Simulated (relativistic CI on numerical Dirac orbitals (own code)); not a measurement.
**Forbidden lines of Ra⁴¹⁺**

Computed by Dirac-Coulomb-Breit CI, separate exchange-only KLI orbitals for each configuration, a model potential for QED, unscaled Slater integrals (own radial code, finite nucleus).

Configuration list (outside the closed core [Ar] 3d10): 4s2.4p6.4d10.4f, 4s2.4p6.4d9.4f2, 4s2.4p6.4d10.5s, 4s2.4p5.4d10.4f2, 4s2.4p6.4d10.5p, 4s.4p6.4d10.4f2, 4s2.4p4.4d10.4f3, 4s2.4p6.4d10.5d, 4s2.4p6.4d9.4f.5s, 4s2.4p6.4d8.4f2.5s, 4s2.4p6.4d10.5f, 4s2.4p6.4d9.5s2, 4s2.4p6.4d9.4f.5p, 4p6.4d10.4f3, 4s2.4p6.4d9.5s.5p, 4s2.4p6.4d10.5g. Levels of other configurations are missing.

```csv
λ vac (Å),Lower,Upper,Type,A (s⁻¹),log gf
41.754,4s2.4p6.4d10.4f 2F°_5/2 [1],4s2.4p6.4d9.4f2 2P_1/2 [48],M2,2.55e+04,-7.87
43.512,4s2.4p6.4d10.4f 2F°_5/2 [1],4s2.4p6.4d9.4f2 4D_1/2 [29],M2,1.51e+05,-7.07
43.855,4s2.4p6.4d10.4f 2F°_7/2 [2],4s2.4p6.4d9.4f2 2H_11/2 [43],M2,1.61e+04,-7.25
44.061,4s2.4p6.4d10.4f 2F°_7/2 [2],4s2.4p6.4d9.4f2 2H_11/2 [40],M2,5.68e+04,-6.70
44.843,4s2.4p6.4d10.4f 2F°_7/2 [2],4s2.4p6.4d9.4f2 4H_11/2 [32],M2,7.23e+03,-7.58
44.861,4s2.4p6.4d10.4f 2F°_5/2 [1],4s2.4p6.4d9.4f2 4P_1/2 [13],M2,1.65e+04,-8.00
46.269,4s2.4p6.4d10.4f 2F°_7/2 [2],4s2.4p6.4d9.4f2 4H_11/2 [18],M2,2.94e+03,-7.95
757.08,4s2.4p6.4d9.4f2 4F_9/2 [14],4s2.4p6.4d9.4f2 2H_11/2 [40],M1,5.91e+03,-5.22
830.45,4s2.4p6.4d9.4f2 2K_13/2 [6],4s2.4p6.4d9.4f2 2H_11/2 [26],M1,3.93e+03,-5.31
840.47,4s2.4p6.4d9.4f2 4H_11/2 [18],4s2.4p6.4d9.4f2 2H_11/2 [43],M1,4.75e+03,-5.22
846.92,4s2.4p6.4d9.4f2 2K_13/2 [6],4s2.4p6.4d9.4f2 4I_13/2 [24],M1,6.04e+03,-5.04
976.04,4s2.4p6.4d9.4f2 4K_15/2 [16],4s2.4p6.4d9.4f2 2L_17/2 [35],M1,1.09e+04,-4.55
1053.0,4s2.4p6.4d9.4f2 4H_11/2 [18],4s2.4p6.4d9.4f2 2I_13/2 [37],M1,4.94e+03,-4.94
1065.7,4s2.4p6.4d10.4f 2F°_5/2 [1],4s2.4p6.4d10.4f 2F°_7/2 [2],M1,9.50e+03,-4.89
1071.8,4s2.4p6.4d9.4f2 4I_11/2 [9],4s2.4p6.4d9.4f2 2H_11/2 [26],M1,6.57e+03,-4.87
1099.4,4s2.4p6.4d9.4f2 4I_11/2 [9],4s2.4p6.4d9.4f2 4I_13/2 [24],M1,9.31e+03,-4.63
1266.7,4s2.4p6.4d9.4f2 4H_9/2 [17],4s2.4p6.4d9.4f2 4H_11/2 [32],M1,9.70e+03,-4.55
1371.5,4s2.4p6.4d9.4f2 4H_9/2 [7],4s2.4p6.4d9.4f2 4H_11/2 [18],M1,6.31e+03,-4.67
1422.8,4s2.4p6.4d9.4f2 2K_13/2 [6],4s2.4p6.4d9.4f2 4K_15/2 [16],M1,8.26e+03,-4.40
1462.1,4s2.4p6.4d9.4f2 4I_11/2 [9],4s2.4p6.4d9.4f2 4H_13/2 [20],M1,2.70e+03,-4.92
```

Terms are leading LS components. Brackets give the number of a level in order of energy, since labels repeat. The list gives strong lines, with weight on those to low levels, among the lowest 200 of 1911 levels, so that lines to higher ones, which can be the strongest, are missing. Levels whose partners in the same complex of configurations lie outside the list can be far off, and so can their lines. Rates are taken at the computed energies, electric ones in the length gauge.

At this charge energies of transitions that change n are usually good to better than 1 %, and those within a shell (Δn = 0) to a few per cent.

LS names give the leading component of a level, which can be under half, so a name can repeat, a term be missing and a line seem to break the LS rules.

Timing: the calculation behind this took 1.6 s on one thread (processor not recorded).
